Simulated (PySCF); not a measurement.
Predicted microwave data (PBE0-D3(BJ)/def2-SVP geometry optimisation, gas phase (PySCF)) for one isomer of CH5NOSi:

```
Rotational constants : A = 14202, B = 4043, C = 3270 MHz
Dipole components    : |μa| = 1.27 D, |μb| = 3.12 D, |μc| = 0.00 D
Inertial defect      : -6.04 u·Å²
κ                    : -0.86
```

Task: Which structure is it? (One computed conformer of each.)
A. `[CH2:1]=[N:2][SiH2:3][OH:4]` with C1–N2–Si3–O4 124°, N2–Si3–O4–H 53°
B. `[O:1]=[CH:2][NH:3][SiH3:4]` with O1–C2–N3–Si4 0°
C. `[NH2:1][SiH2:2][CH:3]=[O:4]` with H–N1–Si2–C3 -141° and 75°, N1–Si2–C3–O4 -163°
D. `O=C(N)[SiH3]`

Result: B. It is O=CN[SiH3], an asymmetric top, point group Cs. The candidates at the same level (rigid rotor, commonest isotopes):

| SMILES | A (MHz) | B (MHz) | C (MHz) | μa (D) | μb (D) | μc (D) | Δ (u·Å²) | point group | rotor |
| --- | --- | --- | --- | --- | --- | --- | --- | --- | --- |
| O=CN[SiH3] | 14202 | 4043 | 3270 | 1.27 | 3.12 | 0.00 | -6.04 | Cs | asymmetric top |
| C=N[SiH2]O | 17274 | 3481 | 3192 | 1.11 | 0.09 | 0.16 | -16.13 | C1 | near-prolate asymmetric top |
| N[SiH2]C=O | 18800 | 3026 | 2738 | 3.43 | 0.86 | 0.16 | -9.32 | C1 | near-prolate asymmetric top |
| NC(=O)[SiH3] | 10210 | 4328 | 3154 | 0.01 | 3.50 | 0.01 | -6.02 | – | asymmetric top |

`C=N[SiH2]O` has A 22 % too high; `NC(=O)[SiH3]` has A 28 % too low; `N[SiH2]C=O` has A 32 % too high. In the right answer the mirror of this Cs structure is the ab plane, so μc vanishes by symmetry. No structure here is proved a minimum.

Cost: 4 timed runs behind this (PBE0-D3(BJ)/def2-SVP geometry optimisation; inputs of 9 atoms) needed 13 to 35 s of wall time each, on one thread of Arm Neoverse V1 or Intel Xeon Platinum 8488C (where recorded). Some hosts were shared with other jobs.
